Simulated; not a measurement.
Program: an electronic-structure code.

Input file:

```yaml
crystal:
  periodic: [false, false, false]
  atoms:
    - { symbol: "N", position_ang: [-0.894185, 1.401523, -1.089333] }
    - { symbol: Si, position_ang: [-0.514643, -0.17677, -0.427799] }
    - { symbol: "N", position_ang: [0.746494, -0.823461, -1.454052] }
    - { symbol: Zn, position_ang: [0.309557, -0.331776, 1.786171] }
    - { symbol: O, position_ang: [0.759967, -0.454408, 3.525501] }
    - { symbol: H, position_ang: [-1.833525, 1.773858, -0.927692] }
    - { symbol: H, position_ang: [-0.198686, 2.150317, -1.034299] }
    - { symbol: H, position_ang: [-1.875078, -0.854114, -0.489949] }
    - { symbol: H, position_ang: [0.552685, -0.929586, -2.45521] }
    - { symbol: H, position_ang: [1.32404, -1.595727, -1.113853] }
    - { symbol: H, position_ang: [1.688674, -0.216854, 3.701214] }
basis:
  gaussian: { orbitals: def2-SVP }
hamiltonian:
  xc: pbe
neb:
  order_check: false
  images: 6
  f_tol: 0.05
  max_iterations: 8
  climbing: false
  final_atoms:
    - { symbol: H, position_ang: [1.15215215, 0.18352503, 3.92343633] }
    - { symbol: H, position_ang: [0.30130845, -1.25363288, -2.44832565] }
    - { symbol: H, position_ang: [1.56171977, -1.08433635, -1.35856956] }
    - { symbol: H, position_ang: [-1.85837337, -0.85714142, -0.43353172] }
    - { symbol: H, position_ang: [-0.19707221, 2.17111512, -0.89294997] }
    - { symbol: H, position_ang: [-1.81821116, 1.73365367, -0.94815391] }
    - { symbol: O, position_ang: [1.24206383, -0.59332831, 3.34142109] }
    - { symbol: Zn, position_ang: [0.47875828, -0.36247593, 1.72764822] }
    - { symbol: "N", position_ang: [0.54766149, -1.17399176, -1.45556306] }
    - { symbol: Si, position_ang: [-0.49046382, -0.21745695, -0.4178389] }
    - { symbol: "N", position_ang: [-0.8542434, 1.39707178, -1.01687386] }
  initial_path: idpp
```

Launched with:

```bash
$ dft run input.yaml --threads 2 --pin off --max-ram 3072MiB --backend cpu --events-out ev --progress --plain --runs-dir out
```

Task: Does this input run?

Result: The program refused the input.

```
Error: 10 input errors — fix all and re-run
  1. invalid value for `neb.final_atoms`: atom 0 is H but atom 0 of crystal.atoms is N — the final endpoint must list the same atoms in the same order
  2. invalid value for `neb.final_atoms`: atom 1 is H but atom 1 of crystal.atoms is Si — the final endpoint must list the same atoms in the same order
  3. invalid value for `neb.final_atoms`: atom 2 is H but atom 2 of crystal.atoms is N — the final endpoint must list the same atoms in the same order
  4. invalid value for `neb.final_atoms`: atom 3 is H but atom 3 of crystal.atoms is Zn — the final endpoint must list the same atoms in the same order
  5. invalid value for `neb.final_atoms`: atom 4 is H but atom 4 of crystal.atoms is O — the final endpoint must list the same atoms in the same order
  6. invalid value for `neb.final_atoms`: atom 6 is O but atom 6 of crystal.atoms is H — the final endpoint must list the same atoms in the same order
  7. invalid value for `neb.final_atoms`: atom 7 is Zn but atom 7 of crystal.atoms is H — the final endpoint must list the same atoms in the same order
  8. invalid value for `neb.final_atoms`: atom 8 is N but atom 8 of crystal.atoms is H — the final endpoint must list the same atoms in the same order
  9. invalid value for `neb.final_atoms`: atom 9 is Si but atom 9 of crystal.atoms is H — the final endpoint must list the same atoms in the same order
 10. invalid value for `neb.final_atoms`: atom 10 is N but atom 10 of crystal.atoms is H — the final endpoint must list the same atoms in the same order
```

The PBE/def2-SVP path search behind this (11 atoms in its input) lasted 0.03 s of wall time on 2 threads of Arm Neoverse V2. The host was shared with other jobs. The program was a development build.
